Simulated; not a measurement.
Results at the PBE0-D4/def2-TZVP geometry: LUMO energy (PBE0/def2-TZVPP) -0.88 eV; HOMO energy (B3LYP/def2-TZVPP) -7.23 eV; HOMO energy (ωB97M-V/def2-TZVPP) -9.64 eV.

**Question.** Which molecule gave them?
A. `CO/C=C/F`
B. `C/N=C(/F)Cl`
C. `C#C[CH](F)[SnH3]`
D. `C=C=[C](F)[SnH3]`

**Answer.** D. The others give `C/N=C(/F)Cl`: -0.14, -8.17, -10.75; `CO/C=C/F`: 0.90, -6.42, -8.88; `C#C[CH](F)[SnH3]`: -0.41, -7.20, -9.52.

B3LYP here is the variant with VWN-RPA as its local correlation; programs differ in this.

Wall-clock times of runs on species here: PBE0-D4/def2-TZVP relaxation (4 runs), 13 to 50 s each. They ran on 2 to 4 threads of various AMD EPYC and Arm Neoverse processors, plus one NVIDIA H100 GPU for one of the runs. Shared hosts and GPUs; development build.
